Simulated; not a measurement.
Harmonic frequencies (cm⁻¹) at PBE0-D4/def2-TZVP from the program: 62, 122, 199, 285, 362, 449, 808, 841, 863, 894, 1057, 1121, 1128, 1190, 1307, 1376, 1406, 1439, 1477, 1490, 1514, 2627, 3050, 3057, 3098, 3136, 3144.

Each molecule was computed in one conformer, which needn't be the lowest.

Problem. Which molecule is it?
A. `C#CB(C)C`
B. `COB(S)Br`
C. `CCOBCl`
D. `CBNC`

Solution. C.

Wall times of runs on species here: PBE0-D4/def2-TZVP vibrational analysis (4 runs), 70 s to 3.7 min each. They ran on 2 to 4 threads of Intel Xeon Platinum 8581C (where recorded). Some shared hosts; development build.
